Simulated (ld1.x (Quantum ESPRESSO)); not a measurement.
# LDA (PZ) TM dataset for thulium (Tm), scalar-relativistic all-electron reference.

```json
{"Element": "thulium", "Generator": "ld1.x (Quantum ESPRESSO) 7.5", "Type": "norm-conserving Troullier–Martins (Kleinman–Bylander form)", "Functional": "LDA (PZ)", "Relativity": "scalar-relativistic", "Frozen core": "[Kr] 4d10", "Valence charge": "23", "Reference configuration": "4f12.5 5s2 5p6 5d0.5 6s2 6p0", "Partial waves": "5s (bound): rc 2.00 bohr; 5d (bound): rc 2.00 bohr; 4f (bound): rc 1.25 bohr; 5p (bound): rc 2.00 bohr", "Local potential": "the p channel", "Core correction": "none"}
```

Occupied shells without a wave of their own: 6s. They enter only through the test configuration that unscreens the potential.

What the tests gave:

```json
{
  "Cutoffs needed": "300 Ry and over 300 Ry (the cutoffs (Ry, on a coarse ladder) from which the occupation-weighted sum of valence levels, in a spherical-Bessel basis at the reference potential, stays within 10 and 1 mRy of its value at 400 Ry)",
  "Ghost test": "no extra level below or beside the all-electron valence levels (s, d, f, p tested) (spherical-Bessel basis up to 400 Ry, 20 bohr box)",
  "Configuration tests": "3 of 9 tests not solved or not reliable; not counted: 4f13 5s2 5p6 5d0 6s2 6p0 (solver errors, printed error -5659 eV); 4f12.5 5s2 5p6 5d0.5 6s2 6p0 (spin-polarised) (solver errors, printed error -5386 eV); 4f13 5s2 5p6 5d0 6s2 6p0 (spin-polarised) (solver errors, printed error -5659 eV)"
}
```

Generation and tests took about 7.5 s on one core of a shared server CPU.
